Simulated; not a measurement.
## Redistribution: C3H7I + C2H3F → C2H4FI + C3H6

Species: C3H7I `CCCI`, singlet; C2H3F `C=CF`, singlet; C2H4FI (1-fluoro-2-iodoethane) `FCCI`, singlet; C3H6 (propene) `C=CC`, singlet. The partners trade CH3 for F; both sit on C, so the bond types are kept.

Shapes, held fixed at every level: PBE0-D4/def2-TZVP. Flexible molecules stand in one conformer, not always the lowest. Programs: an electronic-structure code. Electronic energies: no zero-point or thermal term.

| level | kind | ΔE (kJ/mol) | less CCSD(T)/def2-TZVPP | core time (sum over the molecules) |
| --- | --- | --- | --- | --- |
| HF/def2-TZVPP | Hartree–Fock | -7.7 | -9.6 | – |
| PBE-D4/def2-TZVPP | GGA | +6.3 | +4.4 | 19 s |
| B3LYP-D4/def2-TZVPP | global hybrid | +2.2 | +0.3 | 25 s |
| PBE0-D4/def2-TZVPP | global hybrid | +4.6 | +2.7 | 20 s |
| wB97M-V/def2-TZVPP | range-separated hybrid | +3.4 | +1.5 | 59 s |
| wB97X-V/def2-TZVPP | range-separated hybrid | +2.3 | +0.4 | 44 s |
| B2PLYP/def2-TZVPP | double hybrid | +0.1 | -1.8 | 34 s |
| CCSD(T)/def2-TZVPP | coupled cluster or CI | +1.9 | 0.0 | 9.6 min |

The highest level, CCSD(T)/def2-TZVPP, gives ΔE = +1.9 kJ/mol; the levels span -7.7 to +6.3. That is about zero within the method's error. They disagree on the sign: 7 of 8 are positive. The column of differences is taken from that level and isn't an error. No measured value is set beside it here. For atoms past krypton def2 sets carry core potentials with scalar relativity. Correlated rows may include outer-core shells of I, which these sets cover unevenly. Core time is wall time times threads, on shared x86 and Arm servers, and rough.

Time and hardware: 32 timed runs behind this (inputs of 6 to 11 atoms) took 1.1 s to 3 min of wall time each (median 4 s), on 1 to 4 threads of Arm Neoverse V1 or Arm Neoverse V2 (where recorded). Among them: PBE-D4/def2-TZVPP single point (4 runs), 1.1 to 3.7 s each on 2 to 4 threads; CCSD(T)/def2-TZVPP single point (4 runs), 9 s to 3 min each on 2 to 4 threads. The times give a sense of scale, and aren't a controlled comparison. Some hosts were shared, so the times are rough. The program was a development build.
